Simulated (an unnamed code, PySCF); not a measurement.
Al(OH)3(NH3) (AlH6NO3), SMILES N.[OH][Al]([OH])[OH] (of its parts, which are bonded in the computed structure), neutral, multiplicity 1. Atoms are numbered in the order given.

```xyz
11

Al     0.0000     0.0000     0.2447
O      0.8763     1.4679     0.5142
H      1.6197     1.4929     1.1173
O      0.8331    -1.4928     0.5144
H      0.4830    -2.1492     1.1173
O     -1.7093     0.0249     0.5143
H     -2.1027     0.6563     1.1174
N      0.0000     0.0000    -1.7682
H     -0.9602     0.0096    -2.1121
H      0.4718    -0.8363    -2.1121
H      0.4884     0.8268    -2.1120
```

The structure is a stationary point at PBE0-D3(BJ)/def2-SVP. One conformer was computed; it need not be the lowest.

Two levels are set side by side: PBE-D3(BJ)/def2-SVP (unnamed code) and PBE0-D3(BJ)/def2-SVP (unnamed code). Each level has its own optimised geometry; the coordinates shown are those of the second. Frequencies come from the Hessian of PySCF at each geometry. Differences are taken from unrounded values.

```
quantity                            PBE0-D3(BJ)  PBE-D3(BJ)  PBE-D3(BJ) minus PBE0-D3(BJ)
----------------------------------  -----------  ----------  ----------------------------
mean bond length (Å)                      1.314       1.326                         0.013
bond Al1–O2 (Å)                           1.731       1.747                         0.017
bond Al1–O4 (Å)                           1.731       1.747                         0.017
bond Al1–O6 (Å)                           1.731       1.747                         0.017
bond Al1–N8 (Å)                           2.013       2.028                         0.015
bond O2–H3 (Å)                            0.958       0.969                         0.012
bond O4–H5 (Å)                            0.958       0.969                         0.012
bond O6–H7 (Å)                            0.958       0.969                         0.012
bond N8–H9 (Å)                            1.020       1.029                         0.009
bond N8–H10 (Å)                           1.020       1.029                         0.009
bond N8–H11 (Å)                           1.020       1.029                         0.009
highest harmonic wavenumber (cm⁻¹)         3988        3816                          -172
mean harmonic wavenumber (cm⁻¹)            1291        1245                           -46
zero-point energy (kcal/mol)              49.84       48.05                         -1.79
```

Exact exchange shortens and stiffens bonds; PBE has none. Differences between two approximate levels are no errors against the true value.
